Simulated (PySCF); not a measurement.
Si(F)2(OH)(SiH3) (F₂H₄OSi₂), SMILES O[Si](F)(F)[SiH3]. Atoms are numbered in the order given.

```xyz
9

O     -1.5411    -0.9900     0.0000
Si     0.0001    -0.4216     0.0000
F      0.8059    -1.0052     1.2816
F      0.8059    -1.0052    -1.2816
Si    -0.0275     1.9053     0.0000
H     -1.6993    -1.9430     0.0000
H     -0.7341     2.3878    -1.2194
H      1.3742     2.4102     0.0000
H     -0.7341     2.3878     1.2194
```

Coordinates come from a B3LYP-D3(BJ)/def2-SVP optimisation. This is a generated structure with no PubChem entry under its InChIKey; it may be hypothetical. One conformer was computed; it need not be the lowest.

Method: HF/def2-TZVP (PySCF).

ESP charges are fitted to the potential on shells at 1.4 to 2.0 van der Waals radii. Atomic charges (e):

| atom | meta-Löwdin | ESP fit |
|---|---|---|
| O1 | -0.80 | -0.77 |
| Si2 | 1.55 | 0.99 |
| F3 | -0.56 | … |
| F4 | -0.56 | … |
| Si5 | 0.34 | 0.14 |
| H6 | 0.37 | … |
| H7 | -0.11 | … |
| H8 | -0.11 | … |
| H9 | -0.11 | … |

Question: What belongs in the gaps? (Estimate from the structure and the level; the computed values follow.)

Answer: 
- F3, ESP fit: -0.35
- F4, ESP fit: -0.35
- H6, ESP fit: 0.49
- H7, ESP fit: -0.04
- H8, ESP fit: -0.06
- H9, ESP fit: -0.04

Question: Give the Mayer and Wiberg (Löwdin basis) orders of the bonds. (The exact figures need the calculation; the answer reports its results.)

Answer: 
```
bond     Mayer  Wiberg
-------  -----  ------
O1–Si2    1.13    1.66
Si2–F3    0.96    1.60
Si2–F4    0.96    1.60
Si2–Si5   0.97    1.06
O1–H6     0.85    1.01
Si5–H7    0.96    0.96
Si5–H8    0.97    0.96
Si5–H9    0.96    0.96
```
